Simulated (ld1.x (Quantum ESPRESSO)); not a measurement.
# Configuration tests for Ta (Z = 73) (PAW)

ld1.x (Quantum ESPRESSO) 7.5 input, shortened:

```
&input
   title='Ta', zed=73., rel=1, dft='BP', iswitch=3,
   config='[Xe] 4f14 5d3 6s1.5 6p0.5'
 /
 &inputp
   pseudotype=3, lpaw=.true., tm=.true., lloc=-1, rcloc=3.35,
   nlcc=.true., new_core_ps=.true., rcore=0.75,
   which_augfun='PSQ', rmatch_augfun_nc=.true.
 /
8
6S  1  0   1.50   0.00  2.20  2.80  0.0
6S  1  0   0.00   2.45  2.20  2.80  0.0
6P  2  1   0.50   0.00  3.05  3.70  0.0
6P  2  1   0.00   2.40  3.05  3.70  0.0
5D  3  2   3.00   0.00  2.20  2.75  0.0
5D  3  2   0.00   4.45  2.20  2.75  0.0
4F  4  3  14.00   0.00  0.75  0.80  0.0
4F  4  3   0.00  -0.70  0.75  0.80  0.0
 &test
   configts(1)='4f14 5d3 6s1.5 6p0.5'
 /
```

Energies are relative to the spin-unpolarised reference configuration 4f14 5d3 6s1.5 6p0.5; without spin polarisation the order of configurations can differ from experiment.

| valence configuration | charge | ΔE all-electron (eV) | error AE − PS (meV) |
| --- | --- | --- | --- |
| 4f14 5d3 6s2 6p0 | 0 | -2.083 | 0.0 |
| 4f14 5d3 6s1 6p0 | +1 | 6.562 | -5.3 |
| 4f14 5d3 6s0 6p0 | +2 | 21.724 | -38 |
| 4f14 5d4 6s0 6p0 | +1 | 8.030 | -32 |
| 4f13 5d4 6s2 6p0 | 0 | 22.728 | -1248 |
| 4f14 5d3 6s0 6p2 | 0 | 6.592 | -8.0 |
| 4f14 5d3 6s0 6p1 | +1 | 11.692 | -14 |

Levels in the configuration 4f14 5d3 6s0 6p2:

| level | all-electron (eV) | pseudo (eV) |
| --- | --- | --- |
| 4f | -27.749 | -27.823 |
| 5d | -6.194 | -6.220 |
| 6p | -2.813 | -2.814 |

These tests converged, but a pseudo level misses the all-electron one widely, so the file describes the atom poorly there or has found another state: 4f13 5d4 6s2 6p0: 4f by 2.8 eV.

Timing: the calculation behind this took 3 s (wall time) on one thread (processor not recorded).
